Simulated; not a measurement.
Reactions of `BOC`.

Calculated with an electronic-structure code (gas phase, PBE0-D4/def2-TZVP geometries, no zero-point term in ΔE). CBS: MP2 limit from def2 TZ/QZ plus the TZ coupled-cluster correction, frozen cores. This one scheme is used for every species, atoms too. For atomizations the MP2-based limit and the directly extrapolated one differ by several kJ/mol either way, and by 10 to 25 for some Ge, Se and Sn compounds, so smaller differences from it don't rank the levels. DFT in def2-TZVPP. Open shells (•) are unrestricted, without spin–orbit coupling. Spin–orbit coupling would lower the free atoms: a little for B, C, O. Bonds to Ga, Zn are less sure, by a few kJ/mol each and by 10 to 20 or more in all where they break to atoms, as the def2 sets lack core-valence functions. Scalar relativity is left out up to krypton. Each species was taken in one conformer, which may not be the lowest.

| reaction | CCSD(T)/CBS(def2) (kJ/mol) |
| --- | --- |
| `BOC` + `FC[SiH2]F` → `BC(F)[SiH2]F` + CH₃OH | ? |
| `BOC` → `[CH3]`• + `B[O]`• | 359 |
| `BOC` → `CBO` | -102 |
| `BOC` → B• + C• + 5 H• + O• | 3002 |
| `BOC` + `COC#N` → `BCOC#N` + CH₃OH | 148 |
| `BOC` → BH₃ + `C=O` | 262 |
| `BOC` + `C[BH][Ga]([CH3])[F]` → `CBBOC` + `[CH3][GaH][F]` | ? |
| `BOC` + `[CH3]`• → `[BH]OC`• + CH₄ | ? |
| `BOC` + `C[NH][ZnH]` → `B[N](C)[ZnH]` + CH₃OH | -13 |
| `BOC` + `CC[Si]C` → `CC[Si]CC` + `BO` | -37 |

(1) Fill in the missing values. (An estimate is asked.)

Largest T1 diagnostic: 0.040, for `B[O]`•, so its coupled-cluster energy is less sure.

## Answers

(1) The calculation gave: `BOC` + `FC[SiH2]F` → `BC(F)[SiH2]F` + CH₃OH: +132.9 kJ/mol; `BOC` + `C[BH][Ga]([CH3])[F]` → `CBBOC` + `[CH3][GaH][F]`: +19.5 kJ/mol; `BOC` + `[CH3]`• → `[BH]OC`• + CH₄: -5.2 kJ/mol.

Wall times of runs on species here (4 to 15 atoms): PBE0-D4/def2-TZVPP single point (21 runs), 0.25 to 4.1 s each; PBE0-D4/def2-TZVP relaxation (21 runs), 0.85 to 92 s each; CCSD(T)/def2-TZVPP single point (19 runs), 0.55 s to 18 min each; PBE0-D4/def2-TZVP vibrational analysis (19 runs), 1.7 s to 4.3 min each. They ran on 2 to 4 threads of various AMD EPYC, Arm Neoverse and Intel Xeon processors (where recorded). Some hosts were shared, and the program was a development build.
